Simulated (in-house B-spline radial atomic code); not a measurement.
Successive ionisation energies of dubnium; each step leads to the configuration of the next row (after the last: bare). NIST's values go from ground level to ground level; the uncertainty of those that are theory runs from under 0.1 % in few-electron ions to several per cent in heavy many-electron ones. Computed with a radial B-spline atomic code at the basis-set limit: non-relativistic Hartree-Fock, average of the configuration, point nuclei.

For ions that NIST doesn't list, the configuration is carried over from the isoelectronic series.

This level leaves out relativity, spin-orbit splitting included, which matters for heavy ions.

```json
{"ion": "Db84+", "configuration": "[Ar] 3d3", "ionisation energy (eV)": "11875.3", "tabulated value (eV)": "12250", "tabulated kind": "tabulated theory", "computed minus tabulated (eV)": "-375", "highest orbital": "3d", "largest mean radius (bohr)": "0.14004"}
{"ion": "Db85+", "configuration": "[Ar] 3d2", "ionisation energy (eV)": "12084.1", "tabulated value (eV)": "12480", "tabulated kind": "tabulated theory", "computed minus tabulated (eV)": "-396", "highest orbital": "3d", "largest mean radius (bohr)": "0.13957"}
{"ion": "Db86+", "configuration": "[Ar] 3d1", "ionisation energy (eV)": "?", "tabulated value (eV)": "?", "tabulated kind": "tabulated theory", "computed minus tabulated (eV)": "?", "highest orbital": "?", "largest mean radius (bohr)": "?"}
{"ion": "Db87+", "configuration": "[Ne] 3s2 3p6", "ionisation energy (eV)": "12844.4", "tabulated value (eV)": "13300", "tabulated kind": "tabulated theory", "computed minus tabulated (eV)": "-456", "highest orbital": "3p", "largest mean radius (bohr)": "0.13863"}
{"ion": "Db88+", "configuration": "[Ne] 3s2 3p5", "ionisation energy (eV)": "13022.9", "tabulated value (eV)": "13500", "tabulated kind": "tabulated theory", "computed minus tabulated (eV)": "-477", "highest orbital": "3p", "largest mean radius (bohr)": "0.13828"}
{"ion": "Db89+", "configuration": "[Ne] 3s2 3p4", "ionisation energy (eV)": "13202.2", "tabulated value (eV)": "13700", "tabulated kind": "tabulated theory", "computed minus tabulated (eV)": "-498", "highest orbital": "3p", "largest mean radius (bohr)": "0.13794"}
{"ion": "Db90+", "configuration": "[Ne] 3s2 3p3", "ionisation energy (eV)": "13382.4", "tabulated value (eV)": "13900", "tabulated kind": "tabulated theory", "computed minus tabulated (eV)": "-518", "highest orbital": "3p", "largest mean radius (bohr)": "0.1376"}
{"ion": "Db91+", "configuration": "[Ne] 3s2 3p2", "ionisation energy (eV)": "13563.5", "tabulated value (eV)": "16200", "tabulated kind": "tabulated theory", "computed minus tabulated (eV)": "-2637", "highest orbital": "3p", "largest mean radius (bohr)": "0.13726"}
{"ion": "Db92+", "configuration": "[Ne] 3s2 3p1", "ionisation energy (eV)": "13745.4", "tabulated value (eV)": "16400", "tabulated kind": "tabulated theory", "computed minus tabulated (eV)": "-2655", "highest orbital": "3p", "largest mean radius (bohr)": "0.13692"}
{"ion": "Db93+", "configuration": "[Ne] 3s2", "ionisation energy (eV)": "14090.2", "tabulated value (eV)": "16900", "tabulated kind": "tabulated theory", "computed minus tabulated (eV)": "-2810", "highest orbital": "3s", "largest mean radius (bohr)": "0.13659"}
{"ion": "Db94+", "configuration": "[Ne] 3s1", "ionisation energy (eV)": "14268.9", "tabulated value (eV)": "17100", "tabulated kind": "tabulated theory", "computed minus tabulated (eV)": "-2831", "highest orbital": "3s", "largest mean radius (bohr)": "0.13621"}
{"ion": "Db95+", "configuration": "[He] 2s2 2p6", "ionisation energy (eV)": "32943.1", "tabulated value (eV)": "33800", "tabulated kind": "tabulated theory", "computed minus tabulated (eV)": "-857", "highest orbital": "2p", "largest mean radius (bohr)": "0.05899"}
{"ion": "Db96+", "configuration": "[He] 2s2 2p5", "ionisation energy (eV)": "33417.7", "tabulated value (eV)": "34300", "tabulated kind": "tabulated theory", "computed minus tabulated (eV)": "-882", "highest orbital": "2p", "largest mean radius (bohr)": "0.058819"}
{"ion": "Db97+", "configuration": "[He] 2s2 2p4", "ionisation energy (eV)": "33895.1", "tabulated value (eV)": "34800", "tabulated kind": "tabulated theory", "computed minus tabulated (eV)": "-905", "highest orbital": "2p", "largest mean radius (bohr)": "0.05865"}
{"ion": "Db98+", "configuration": "[He] 2s2 2p3", "ionisation energy (eV)": "?", "tabulated value (eV)": "?", "tabulated kind": "tabulated theory", "computed minus tabulated (eV)": "?", "highest orbital": "?", "largest mean radius (bohr)": "?"}
{"ion": "Db99+", "configuration": "[He] 2s2 2p2", "ionisation energy (eV)": "34858.3", "tabulated value (eV)": "43800", "tabulated kind": "tabulated theory", "computed minus tabulated (eV)": "-8942", "highest orbital": "2p", "largest mean radius (bohr)": "0.058313"}
{"ion": "Db100+", "configuration": "[He] 2s2 2p1", "ionisation energy (eV)": "35344.0", "tabulated value (eV)": "44500", "tabulated kind": "tabulated theory", "computed minus tabulated (eV)": "-9156", "highest orbital": "2p", "largest mean radius (bohr)": "0.058147"}
{"ion": "Db101+", "configuration": "[He] 2s2", "ionisation energy (eV)": "?", "tabulated value (eV)": "?", "tabulated kind": "tabulated theory", "computed minus tabulated (eV)": "?", "highest orbital": "?", "largest mean radius (bohr)": "?"}
{"ion": "Db102+", "configuration": "[He] 2s1", "ionisation energy (eV)": "36370.7", "tabulated value (eV)": "-", "tabulated kind": "-", "computed minus tabulated (eV)": "-", "highest orbital": "2s", "largest mean radius (bohr)": "0.057827"}
{"ion": "Db103+", "configuration": "1s2", "ionisation energy (eV)": "148220.0", "tabulated value (eV)": "178505", "tabulated kind": "tabulated theory", "computed minus tabulated (eV)": "-30285", "highest orbital": "1s", "largest mean radius (bohr)": "0.014337"}
{"ion": "Db104+", "configuration": "1s1", "ionisation energy (eV)": "150002.8", "tabulated value (eV)": "181445", "tabulated kind": "tabulated theory", "computed minus tabulated (eV)": "-31442", "highest orbital": "1s", "largest mean radius (bohr)": "0.014286"}
```

Problem. Fill in the row of Db86+.

Solution. ionisation energy (eV): 12294.3; tabulated value (eV): 12700; computed minus tabulated (eV): -406; highest orbital: 3d; largest mean radius (bohr): 0.1391.

Problem. Fill in the row of Db98+.

Solution. ionisation energy (eV): 34375.3; tabulated value (eV): 35300; computed minus tabulated (eV): -925; highest orbital: 2p; largest mean radius (bohr): 0.058481.

Problem. Fill in the row of Db101+.

Solution. ionisation energy (eV): 35946.7; tabulated value (eV): 45400; computed minus tabulated (eV): -9453; highest orbital: 2s; largest mean radius (bohr): 0.057981.

Problem. Where is the largest jump?

Solution. From Db102+ to Db103+, by a factor of 4.08 (36371 to 148220 eV); the highest orbital goes from 2s to 1s.

Run times: 21 timed runs behind this needed 0.02 to 0.08 s of wall time each (median 0.03 s), on one thread (processor not recorded).
